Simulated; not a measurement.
Exchange energies: the exact (Fock) value of the Kohn-Sham orbitals and density-functional approximations, in hartree. Species: Ra2+ [Rn]; K+ [Ar]; Kr3+ [Ar] 3d10 4s2 4p3; Cr [Ar] 3d5 4s1; Ca+ [Ar] 4s1. All-electron calculation, non-relativistic Kohn-Sham, r2SCAN, spin-polarised, spherical densities, point nucleus; meta-GGA in the generalised Kohn-Sham scheme. Program: a radial shooting solver on a logarithmic mesh with Libxc functionals. Every spin shell is full or empty, so the densities are truly spherical. Functionals are evaluated on that one density, not self-consistently.

functional      Ra2+        K+      Kr3+        Cr       Ca+
exact       -401.146  -32.5751  -92.7908  -47.6742  -35.0988
LDA          -386.29   -30.115   -87.630   -44.596   -32.495
PBE          -399.57   -32.382   -92.412   -47.579   -34.908
PW91         -401.10   -32.520   -92.811   -47.786   -35.057
AM05         -387.01   -30.401   -88.062   -44.924   -32.792
B86b         -400.90   -32.577   -92.856   -47.845   -35.116
G96          -402.81   -32.594   -93.104   -47.904   -35.131
EV93         -398.76   -32.858   -92.823   -48.052   -35.397
APBE         -401.84   -32.734   -93.192   -48.054   -35.284
r2SCAN       -400.21   -32.579   -92.778   -47.779   -35.096
MS2          -398.28   -32.573   -92.401   -47.714   -35.096

Timing: 5 timed runs behind this took 0.19 to 0.4 s of wall time each (median 0.24 s), on one thread (processor not recorded).
